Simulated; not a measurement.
A set of 12 reactions (group exchange), with CCSD(T)/CBS values in kJ/mol:

| reaction | ΔE |
| --- | --- |
| `CC(C)[O][Al]([Cl])[CH](C)C` + `CC(=O)C(C)C` → `C[CH](C)[Al]([Cl])[CH](C)C` + `CC(=O)OC(C)C` | 102.6 |
| `[SiH3]O/C=[N]\[GaH][Cl]` + `C=CF` → `[F][GaH][Cl]` + `C=C/N=C/O[SiH3]` | -95.6 |
| `O[Si](F)(F)[SiH3]` + `F[SiH]1[CH2][GaH]1` → `F[Si@H]1[GaH][C@@H]1[SiH3]` + `O[SiH](F)F` | -40.1 |
| `C[Se][Ti]([F])([F])[Se]C` + `CC(=O)O` → `C[Se]C(C)=O` + `C[Se][Ti]([OH])([F])[F]` | 13.6 |
| `C[SiH](O)O[SiH2]O` + `[SiH3][SiH2]Cl` → `O[SiH2][SiH]([SiH3])Cl` + `C[SiH](O)O` | 133.0 |
| `[CH3][AlH][Br]` + `[SiH3][SnH3]` → `[CH3][AlH][SnH2][SiH3]` + HBr | 122.1 |
| `B/C=C\O[SiH2][GaH2]` + `O[SiH2][SiH3]` → `O[SiH]([SiH3])[GaH2]` + `B/C=C/O[SiH3]` | -20.1 |
| `O[Si](F)(F)[SiH3]` + `C=O` → `O=C[Si](F)(F)[SiH3]` + H₂O | 139.2 |
| `N=C([SiH3])[SeH]` + `N=C=C[SiH3]` → `N=C=C([SiH3])[SeH]` + `N=C[SiH3]` | 27.0 |
| `C[SiH](F)CCl` + `CC(O)(F)S` → `C[SiH](S)CCl` + `CC(O)(F)F` | 52.7 |
| `F[SiH2][O][GeH3]` + `C[SiH3]` → `C[SiH2][SiH2]F` + `[OH][GeH3]` | 141.9 |
| `[AlH2][CH2][InH2]` + `NCNCO` → `NC[NH][AlH2]` + `OC[CH2][InH2]` | -93.9 |

Isolated molecules relaxed with PBE0-D4/def2-TZVP; ΔE leaves out vibrations. CCSD(T)/CBS is the MP2 limit (def2-TZVPP, def2-QZVPP) plus CCSD(T) − MP2 in def2-TZVPP, frozen cores. This one scheme is used for every species. Double bonds are as drawn, so ΔE can hold a change between cis and trans. Functionals use def2-TZVPP. B3LYP here is the variant with VWN-RPA as its local correlation; programs differ in this. def2 core potentials past Kr. For Br, Ga, Ge, In, Se, Sn, Ti outer-core shells are correlated without core-valence functions, which leaves a few kJ/mol of doubt a bond. Scalar relativity is left out up to krypton. Each species was taken in one conformer, which may not be the lowest. Close contacts that the SMILES don't draw, and that count in the energies: In···O 2.48 Å in `OC[CH2][InH2]`.

Task: Give the mean, mean absolute and largest difference (level minus CCSD(T)/CBS, kJ/mol) for: PBE-D4, r2SCAN-D4, ωB97X-V, ωB97M-V, B2PLYP, PBE0, B3LYP, HF/def2-TZVPP, SCS-MP2/def2-TZVPP, CCSD/def2-TZVPP, CCSD(T)/def2-TZVPP, MP2/def2-QZVPP, MP2/CBS(def2), CCSD/CBS(def2). (Best estimate.)

Result: Computed: 
```json
{"level": "PBE-D4", "mean": "-6.1", "mean absolute": "13.3", "largest": "-28.4"}
{"level": "r2SCAN-D4", "mean": "-0.5", "mean absolute": "6.1", "largest": "11.8"}
{"level": "ωB97X-V", "mean": "-0.6", "mean absolute": "4.8", "largest": "-9.0"}
{"level": "ωB97M-V", "mean": "0.2", "mean absolute": "3.6", "largest": "-7.9"}
{"level": "B2PLYP", "mean": "1.4", "mean absolute": "3.8", "largest": "-9.7"}
{"level": "PBE0", "mean": "-3.5", "mean absolute": "9.0", "largest": "-18.4"}
{"level": "B3LYP", "mean": "0.0", "mean absolute": "5.5", "largest": "12.1"}
{"level": "HF/def2-TZVPP", "mean": "5.8", "mean absolute": "13.0", "largest": "26.4"}
{"level": "SCS-MP2/def2-TZVPP", "mean": "1.7", "mean absolute": "5.3", "largest": "11.7"}
{"level": "CCSD/def2-TZVPP", "mean": "0.8", "mean absolute": "3.8", "largest": "6.2"}
{"level": "CCSD(T)/def2-TZVPP", "mean": "0.3", "mean absolute": "2.0", "largest": "-5.0"}
{"level": "MP2/def2-QZVPP", "mean": "1.0", "mean absolute": "4.7", "largest": "-10.5"}
{"level": "MP2/CBS(def2)", "mean": "0.7", "mean absolute": "4.4", "largest": "-10.3"}
{"level": "CCSD/CBS(def2)", "mean": "0.5", "mean absolute": "2.2", "largest": "-6.3"}
```

The largest T1 diagnostic in the set is 0.022, for `C[Se][Ti]([OH])([F])[F]` (customary mark 0.02).

CCSD(T)/CBS is a level of theory with its own doubt, and the functionals carry their triple-zeta basis error, so these figures describe this set and don't rank the functionals.

Wall times of runs on species here (2 to 23 atoms): PBE-D4/def2-TZVPP single point (47 runs), 0.25 to 4.9 s each on 2 to 6 threads, plus one NVIDIA H100 GPU for 9 of the runs; r2SCAN-D4/def2-TZVPP single point (47 runs), 0.45 to 9.5 s each on 2 to 6 threads, plus one NVIDIA H100 GPU for 9 of the runs; wB97X-V/def2-TZVPP single point (47 runs), 0.5 to 13 s each on 2 to 6 threads, plus one NVIDIA H100 GPU for 9 of the runs; CCSD(T)/def2-QZVPP single point (7 runs), 1.4 to 29 s each on 2 to 4 threads, plus one NVIDIA H100 GPU for 3 of the runs; PBE0-D4/def2-TZVP relaxation (47 runs), 0.8 s to 2.4 min each on 2 to 6 threads, plus one NVIDIA H100 GPU for 10 of the runs; PBE0-D4/def2-TZVP vibrational analysis (30 runs), 0.8 s to 4.4 min each on 2 to 4 threads, plus one NVIDIA H100 GPU for 4 of the runs. They ran on various AMD EPYC, Arm Neoverse and Intel Xeon processors (where recorded). Some hosts and some GPUs were shared, and the program was a development build.
